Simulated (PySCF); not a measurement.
Isomers of C5H7FOSi2. The calculation used TDDFT CAM-B3LYP/def2-SVPD, vertical, gas phase, core orbitals frozen in the response in PySCF 2.14.0, density-fitted response routines. Geometries: GFN2-xTB; one conformer of each isolated species. Triplets are in the Tamm–Dancoff approximation.

A. `F[Si@H]1C(=O)[Si@H](C#CC)C1`
B. `C#C[Si@](F)(C#CC)O[SiH3]`
C. `O=CC#C[Si@H]1C[Si@@H](F)C1`

Lowest singlet levels (six at most, fewer where fewer were computed) with oscillator strengths:

1. 5.89 eV (f 0.000); 6.10 eV (f 0.000); 6.14 eV (f 0.000); 6.15 eV (f 0.000); 6.41 eV (f 0.000); 6.41 eV (f 0.001); T1 4.95 eV
2. 3.78 eV (f 0.000); 4.58 eV (f 0.000); 5.37 eV (f 0.243); 6.34 eV (f 0.005); 6.37 eV (f 0.000); 6.57 eV (f 0.008); T1 3.19 eV
3. 2.01 eV (f 0.001); 5.01 eV (f 0.133); 5.22 eV (f 0.001); 5.66 eV (f 0.019); 5.80 eV (f 0.007); 5.88 eV (f 0.008); T1 1.40 eV

Problem. Match each spectrum to its molecule.

Solution. 1 = B, 2 = C, 3 = A.
- A: S1 at 2.01 eV, HOMO→LUMO (95%); Löwdin shares by element: HOMO oxygen 37%, silicon 23%, carbon 22% or more (atoms not listed hold the other 18%); LUMO carbon 32% or more, oxygen 27%, silicon 23% (atoms not listed hold the other 17%); HOMO -7.56 and LUMO -1.20 eV.
- B: S1 at 5.89 eV, HOMO→LUMO (55%), HOMO-1→LUMO+1 (13%); Löwdin shares by element: HOMO carbon 83% or more (atoms not listed hold the other 17%); LUMO (one of a set within 0.03 eV) carbon 47% or more, silicon 17% or more (atoms not listed hold the other 37%); HOMO -9.36 and LUMO 0.51 eV.
- C: S1 at 3.78 eV, HOMO→LUMO (65%), HOMO-1→LUMO (26%); Löwdin shares by element: HOMO oxygen 45%, carbon 23% or more, hydrogen 8% or more (atoms not listed hold the other 25%); LUMO carbon 60% or more, oxygen 24% (atoms not listed hold the other 17%); HOMO -9.66 and LUMO -1.33 eV.

Run times: 3 timed runs behind this (TDDFT CAM-B3LYP/def2-SVPD; inputs of 16 atoms) took 70 s to 1.7 min of wall time each, on one thread of Arm Neoverse V1 or Arm Neoverse V2. The hosts were shared with other jobs.
